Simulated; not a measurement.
All-electron atom: Cf IV in [Rn] 5f7 7s2 (not the ground configuration). Method: scalar-relativistic Kohn-Sham, r2SCAN, spin-polarised, spherical densities, finite nucleus; open shells are filled with parallel spins first (spin-orbit coupling, left out, can overturn this in heavy ions); meta-GGA in the generalised Kohn-Sham scheme; Fermi nuclear charge, rms radius 5.84 fm (estimated from 0.836 A^(1/3) + 0.57 fm); computed with a radial shooting solver on a logarithmic mesh with Libxc functionals.

Normalised radial functions P(r) = r R(r), r in bohr:

r	6s down	6p down	5f up
0.002056	0.1229	0.0092	0.0000
0.002808	0.1376	0.0149	0.0000
0.003836	0.1468	0.0239	0.0000
0.005241	0.1452	0.0378	0.0000
0.007103	0.1266	0.0577	0.0001
0.009704	0.0824	0.0861	0.0002
0.01326	0.0086	0.1221	0.0006
0.01811	-0.0886	0.1598	0.0018
0.02474	-0.1817	0.1837	0.0051
0.03353	-0.2173	0.1680	0.0136
0.04581	-0.1368	0.0823	0.0352
0.06259	0.0703	-0.0744	0.0837
0.0855	0.2772	-0.2263	0.1783
0.1159	0.2493	-0.2227	0.3233
0.1583	-0.1020	0.0236	0.4904
0.2163	-0.4165	0.3178	0.5632
0.2955	-0.1650	0.2490	0.3860
0.4004	0.4429	-0.2182	-0.0758
0.5471	0.5211	-0.5156	-0.6658
0.7474	-0.2556	-0.1085	-1.0368
1.021	-0.9924	0.6320	-1.0051
1.384	-0.9845	0.9640	-0.7070
1.89	-0.5144	0.7330	-0.3605
2.583	-0.1437	0.3217	-0.1291
3.528	-0.0209	0.0821	-0.0303
4.782	-0.0014	0.0109	-0.0043
6.533	0.0000	0.0006	-0.0003
8.924	0.0000	0.0000	0.0000

6s down: eigenvalue -94.989 eV, 5 radial nodes at r = 0.0137, 0.0571, 0.147, 0.321, 0.687 bohr, <r> = 1.28 bohr, 90 % of the charge inside 1.81 bohr. 6p down: eigenvalue -60.069 eV, 4 radial nodes at r = 0.0546, 0.155, 0.352, 0.783 bohr, <r> = 1.55 bohr, 90 % of the charge inside 2.22 bohr. 5f up: eigenvalue -49.056 eV, 1 radial node at r = 0.384 bohr, <r> = 1.04 bohr, 90 % of the charge inside 1.61 bohr.

Cost: the calculation behind this took 0.39 s (wall time) on one thread (processor not recorded).
